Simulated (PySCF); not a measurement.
**Electron correlation in Md⁸³⁺ (mendelevium, charge +83)**

[Ar], closed-shell 1S. Calculation: PySCF 2.14, in an even-tempered Gaussian basis (16 s from 32 bohr⁻², ratio 2.5; 13 p from 41 bohr⁻², ratio 2.5; 4 d from 160 bohr⁻², ratio 2.7; 4 f from 240 bohr⁻², ratio 2.7); the spin-free X2C one-electron Hamiltonian (Gaussian nucleus). Frozen: 1s2; 16 electrons correlated; the 18 highest virtual orbitals of each spin left out.

```
  level  correlation energy (mhartree)
   CCSD                        -789.87
    (T)                          -0.38
CCSD(T)                        -790.25
```

Diagnostics: T1 = 7.8e-05, D1 = 0.0002, largest double amplitude 0.008.

Cost of the coupled-cluster step: roughly 9 core-seconds, for 16 correlated electrons.

Iterations:

```
CC2 = 0
CCSD nocc = 8, nmo = 84
frozen orbitals [0, 85, 86, 87, 88, 89, 90, 91, 92, 93, 94, 95, 96, 97, 98, 99, 100, 101, 102]
max_cycle = 100
direct = 0
conv_tol = 1e-08
conv_tol_normt = 1e-06
diis_space = 8
diis_start_cycle = 0
Init t2, MP2 energy = -26613.425902977  E_corr(MP2) -0.784133108062558
Init E_corr(CCSD) = -0.78413310806257
cycle = 1  E_corr(CCSD) = -0.789321363414567  dE = -0.00518825535  norm(t1,t2) = 0.00131544
cycle = 2  E_corr(CCSD) = -0.789831929440287  dE = -0.000510566026  norm(t1,t2) = 0.000112465
cycle = 3  E_corr(CCSD) = -0.789868463591351  dE = -3.65341511e-05  norm(t1,t2) = 1.00177e-05
cycle = 4  E_corr(CCSD) = -0.789868203010087  dE = 2.60581264e-07  norm(t1,t2) = 1.30798e-07
cycle = 5  E_corr(CCSD) = -0.789868196748298  dE = 6.26178842e-09  norm(t1,t2) = 1.93781e-09
CCSD converged
E(CCSD) = -26613.4316380657  E_corr = -0.7898681967482981
CCSD(T) correction = -0.000379432936276385
```

At this charge the one-electron X2C treatment keeps the bare 1/r₁₂, with no two-electron picture change or Breit term. The effect here is smaller than on the frozen 1s shell; and a scalar Hamiltonian misses the large spin-orbit splitting of the p shells, which matters for ns² → np² pairs.
